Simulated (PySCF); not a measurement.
Isomers of C3H10BN. Level of theory: PBE0-D3(BJ)/def2-SVP geometry optimisation, gas phase in PySCF. One conformer each; no zero-point energy, no entropy. No frequencies were run at this level. Point groups hold within 0.08 Å.

Question: Order them by energy at this level, lowest first, and give relative energies in kJ/mol.
A. `[CH2:1]=[CH:2][BH2-:3][NH2+:4][CH3:5]` with C1–C2–B3–N4 0°, C2–B3–N4–C5 179°
B. `[CH3:1][CH2:2][CH2:3][BH:4][NH2:5]` with C1–C2–C3–B4 180°, C2–C3–B4–N5 0°
C. `CNB(C)C`
D. `[BH3-:1][NH2+:2][CH:3]1[CH2:4][CH2:5]1` with B1–N2–C3–C4 -86°
E. `[BH2:1][NH:2][CH:3]([CH3:4])[CH3:5]` with B1–N2–C3–C4 117°
F. `[BH2:1][NH:2][CH2:3][CH2:4][CH3:5]` with B1–N2–C3–C4 -113°, N2–C3–C4–C5 -179°

Answer: C (0.0), B (20.1), E (65.7), F (74.8), A (206.4), D (242.8).

As drawn, the highest has a three-membered ring, which the lowest lacks. Neighbours about 10 kJ/mol apart or less (BNC(C)C and BNCCC) can change places with a better method, another conformer or zero-point energy.

```csv
SMILES,E (Eh),E rel (kJ/mol),dipole (D),point group,"A, B, C (MHz)"
CNB(C)C,-199.61383,0.0,1.44,–,"7122, 3463, 2436"
CCCBN,-199.60617,20.1,1.71,Cs,"13057, 2357, 2073"
BNC(C)C,-199.58882,65.7,2.25,Cs,"7519, 3611, 2782"
BNCCC,-199.58533,74.8,2.28,C1,"17526, 2156, 2140"
C=C[BH2-][NH2+]C,-199.53522,206.4,4.94,Cs,"12472, 2503, 2174"
[BH3-][NH2+]C1CC1,-199.52134,242.8,5.66,C1,"11783, 3116, 2813"
```

Question: How do the relative energies change in single points at PBE0/pcSseg-1 (no added dispersion term) on the same geometries?

Answer: 
```json
{"SMILES": "CNB(C)C", "PBE0-D3(BJ)/def2-SVP (kJ/mol)": "0.0", "PBE0/pcSseg-1 (kJ/mol)": "0.0", "shift": "0.0"}
{"SMILES": "CCCBN", "PBE0-D3(BJ)/def2-SVP (kJ/mol)": "20.1", "PBE0/pcSseg-1 (kJ/mol)": "19.8", "shift": "-0.3"}
{"SMILES": "BNC(C)C", "PBE0-D3(BJ)/def2-SVP (kJ/mol)": "65.7", "PBE0/pcSseg-1 (kJ/mol)": "67.0", "shift": "+1.3"}
{"SMILES": "BNCCC", "PBE0-D3(BJ)/def2-SVP (kJ/mol)": "74.8", "PBE0/pcSseg-1 (kJ/mol)": "75.9", "shift": "+1.1"}
{"SMILES": "C=C[BH2-][NH2+]C", "PBE0-D3(BJ)/def2-SVP (kJ/mol)": "206.4", "PBE0/pcSseg-1 (kJ/mol)": "206.7", "shift": "+0.3"}
{"SMILES": "[BH3-][NH2+]C1CC1", "PBE0-D3(BJ)/def2-SVP (kJ/mol)": "242.8", "PBE0/pcSseg-1 (kJ/mol)": "252.3", "shift": "+9.5"}
```

Each column counts from its own lowest isomer. The order is unchanged; the largest shift is 9.5 kJ/mol.

Wall time of the runs with 15 atoms in the input: PBE0/pcSseg-1 NMR shielding (6 runs), 8.3 to 27 s each; PBE0-D3(BJ)/def2-SVP geometry optimisation (6 runs), 33 to 77 s each. They ran on one thread of Arm Neoverse N1 or Arm Neoverse V2 (where recorded). This isn't a like-for-like benchmark. Some hosts were shared with other jobs, which can slow a run.
